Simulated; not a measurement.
AlCl2(NCO) (AlCNCl2O), 6 atoms. Hardware: 4 threads of Intel Xeon on a shared host.

Correlated methods freeze 18 core orbitals.

Question: How many basis functions does each of these runs have, and roughly what does it cost? PBE0-D4/def2-TZVP, charge 1 doublet at the geometry of the charge 0 singlet, energy; MP2/def2-TZVP, charge 0 singlet, energy, from earlier orbitals; PBE-D4/def2-TZVP, charge 0 triplet at the geometry of the charge 0 singlet, energy, from earlier orbitals; PBE0-D4/def2-TZVP, charge 0 triplet at the geometry of the charge 0 singlet, energy; PBE-D4/def2-SVP, charge 0 singlet, energy, from earlier orbitals; LC-ωPBE (ω = 0.30 bohr⁻¹)/def2-SVP, charge 0 singlet, energy, from earlier orbitals; LC-ωPBE (ω = 0.10 bohr⁻¹)/def2-SVP, charge 1 doublet at the geometry of the charge 0 singlet, energy, from earlier orbitals; r2SCAN-D4/def2-TZVP, charge 0 singlet, energy, from earlier orbitals; LDA (SPW92)/def2-TZVP, charge 0 singlet, energy, from earlier orbitals; LC-ωPBE (ω = 0.15 bohr⁻¹)/def2-SVP, charge 1 doublet at the geometry of the charge 0 singlet, energy, from earlier orbitals; r2SCAN-D4/def2-TZVP, charge 0 triplet at the geometry of the charge 0 singlet, energy, from earlier orbitals; HF/STO-3G, charge 0 singlet, energy.

Answer: Other jobs shared the machine, so times can vary by a factor of up to 3. A dash marks memory too small to be measured apart from the calling script's.

```tsv
run	functions	fitting or Cholesky vectors	wall time	peak host memory (GiB)
HF/STO-3G, charge 0 singlet, energy	42	497	0.4 s	–
PBE-D4/def2-SVP, charge 0 singlet, energy, from earlier orbitals	96	1056	1.5 s	–
LDA (SPW92)/def2-TZVP, charge 0 singlet, energy, from earlier orbitals	204	1257	1.8 s	–
LC-ωPBE (ω = 0.30 bohr⁻¹)/def2-SVP, charge 0 singlet, energy, from earlier orbitals	96	1056	1.9 s	–
r2SCAN-D4/def2-TZVP, charge 0 singlet, energy, from earlier orbitals	204	1257	5.5 s	–
MP2/def2-TZVP, charge 0 singlet, energy, from earlier orbitals	204	1251	6 s	–
LC-ωPBE (ω = 0.15 bohr⁻¹)/def2-SVP, charge 1 doublet at the geometry of the charge 0 singlet, energy, from earlier orbitals	96	1056	6 s	–
LC-ωPBE (ω = 0.10 bohr⁻¹)/def2-SVP, charge 1 doublet at the geometry of the charge 0 singlet, energy, from earlier orbitals	96	1056	7 s	–
PBE-D4/def2-TZVP, charge 0 triplet at the geometry of the charge 0 singlet, energy, from earlier orbitals	204	1257	14 s	–
PBE0-D4/def2-TZVP, charge 1 doublet at the geometry of the charge 0 singlet, energy	204	1301	23 s	1.1
r2SCAN-D4/def2-TZVP, charge 0 triplet at the geometry of the charge 0 singlet, energy, from earlier orbitals	204	1257	33 s	0.59
PBE0-D4/def2-TZVP, charge 0 triplet at the geometry of the charge 0 singlet, energy	204	1301	50 s	1
```
